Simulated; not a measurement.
Consider the substitution at a C–Si bond: `N#C[Si](N)(N)Cl` + silanol → `N#CO[SiH3]` + `N[SiH](N)Cl`.

Program: an electronic-structure code. Geometries: PBE0-D4/def2-TZVP. ΔE: electronic, gas phase. CCSD(T)/CBS adds triple-zeta CCSD(T) − MP2 to the extrapolated MP2 energy (def2 sets, frozen cores). One conformer a species, not always the lowest.

```
          species  CCSD(T)/CBS(def2) energy (Eh)
`N#C[Si](N)(N)Cl`                     -953.55500
        `O[SiH3]`                     -366.69042
     `N#CO[SiH3]`                     -458.79584
    `N[SiH](N)Cl`                     -861.39897
```

**Question.** Work out ΔE.

**Answer.** ΔE = (-458.79584) + (-861.39897) − (-953.55500) − (-366.69042) = 0.05061 Eh = +31.8 kcal/mol.

**Question.** What do rigid-rotor, harmonic-oscillator terms from PBE0-D4/def2-TZVP frequencies (298.15 K, 1 bar) make of the CCSD(T)/CBS value? (An estimate is asked.)

**Answer.** The calculation gave: ΔZPE = -0.5 kcal/mol, ΔH = +30.8 kcal/mol, ΔS = 1 J/(mol·K), ΔG = +30.8 kcal/mol.

Largest T1 diagnostic among the species: 0.014.

From PBE to PBE0 (25 % exact exchange), in def2-TZVPP and without D4, ΔE moves by +1.1 kcal/mol. In def2-TZVPP, CCSD(T) changes the Hartree–Fock value by +2.7 kcal/mol (the triples alone add +0.1 kcal/mol) and MP2 changes it by +4.0 kcal/mol. The D4 term adds +1.1 kcal/mol with B3LYP and +0.6 kcal/mol with PBE0; it sums over pairs of atoms, weighted by their polarisabilities, and B3LYP, whose exchange is more repulsive, gets the larger term.

B3LYP here is the variant with VWN-RPA as its local correlation; programs differ in this.

Wall times of runs on species here (6 to 10 atoms): PBE0-D4/def2-TZVPP single point (4 runs), 1 to 5.5 s each; PBE0-D4/def2-TZVP relaxation (4 runs), 6 to 35 s each; CCSD(T)/def2-TZVPP single point (4 runs), 5.5 s to 1.9 min each; PBE0-D4/def2-TZVP vibrational analysis (4 runs), 22 s to 2.4 min each. They ran on 2 to 4 threads of Arm Neoverse V1 (where recorded). Some hosts were shared, so the times are rough. The program was a development build.
